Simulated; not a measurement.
```yaml
crystal:
  periodic: [false, false, false]
  atoms:
    - {symbol: Be, position_ang: [-0.253993, -0.428909, 0.634166]}
    - {symbol: C, position_ang: [-0.324062, -0.393590, 2.345317]}
    - {symbol: H, position_ang: [-0.793325, 0.472780, 2.803043]}
    - {symbol: H, position_ang: [0.750637, -0.562091, 2.787730]}
    - {symbol: H, position_ang: [-0.885673, -1.282286, 2.801389]}
    - {symbol: C, position_ang: [-0.280229, -0.359978, -1.060187]}
    - {symbol: C, position_ang: [0.570231, 0.822737, -1.658348]}
    - {symbol: H, position_ang: [-1.354353, -0.269456, -1.452531]}
    - {symbol: H, position_ang: [0.139361, -1.299803, -1.351548]}
    - {symbol: H, position_ang: [0.501040, 0.804314, -2.838397]}
    - {symbol: H, position_ang: [0.210232, 1.752730, -1.454333]}
    - {symbol: H, position_ang: [1.670307, 0.719525, -1.373286]}
basis:
  gaussian: {orbitals: "6-31G*"}
hamiltonian: {xc: {name: revPBE0}, dispersion: d3bjatm}
scf: {omitted_lower_state_checks: [starts]}
output: {forces: true}
```

```sh
$ dft run in.yaml --threads 4 --pin off --events-out ev --progress --plain --max-ram 3916MiB
```

Shortened log:

```
Functional definition: revPBE0
823 factors; integrals over basis functions are off by at most 8.8e-4 eV
mean field evaluation 1: about -3633.6502 eV, gradient 5.5e1 eV
mean field evaluation 2: about -3631.7798 eV, gradient 5.9e1 eV
mean field evaluation 4: about -3640.9771 eV, gradient 1.2e0 eV
mean field evaluation 8: about -3640.9690 eV, gradient 1.4e-2 eV
mean field -3640.96901701 eV, -133.8031434377 hartree, gradient 4.3e-5 eV, S^2 0.000000; 0 other end points of the search recorded, 0 dependent functions left out
reference -3640.96904170 eV, -133.8031443451 hartree; 15, 15 occupied and 61, 61 virtual orbitals, 823 factors
Total energy: -3641.37027278 eV, -133.8178893152 hartree
Atom 0 at    -0.253993    -0.428909     0.634166 Å, force    -0.454479     0.388406     0.491597 eV/Å
Atom 1 at    -0.324062    -0.393590     2.345317 Å, force     1.279510    -2.148354     0.888779 eV/Å
Atom 2 at    -0.793325     0.472780     2.803043 Å, force     0.170073     0.450944     0.082473 eV/Å
Atom 3 at     0.750637    -0.562091     2.787730 Å, force    -1.723471     0.671014    -0.635939 eV/Å
Atom 4 at    -0.885673    -1.282286     2.801389 Å, force     0.486140     0.891821    -0.748988 eV/Å
Atom 5 at    -0.280229    -0.359978    -1.060187 Å, force    -0.918715     1.870715     0.189605 eV/Å
Atom 6 at     0.570231     0.822737    -1.658348 Å, force     1.523366    -3.867006    -2.803564 eV/Å
Atom 7 at    -1.354353    -0.269456    -1.452531 Å, force     1.331602    -0.373205     0.430145 eV/Å
Atom 8 at     0.139361    -1.299803    -1.351548 Å, force     0.213259    -0.891284    -0.814858 eV/Å
Atom 9 at     0.501040     0.804314    -2.838397 Å, force     0.450912    -0.212753     2.006161 eV/Å
Atom 10 at     0.210232     1.752730    -1.454333 Å, force    -1.028940     2.882661     1.286638 eV/Å
Atom 11 at     1.670307     0.719525    -1.373286 Å, force    -1.329257     0.337040    -0.372048 eV/Å
Dipole moment:     0.018037    -0.050888     0.019696 e Å
Checks for a lower state left out: starts
```

Run time 0.71 s (4 threads of Arm Neoverse V2 on a shared host).

The 6-31G sets use Cartesian d functions.
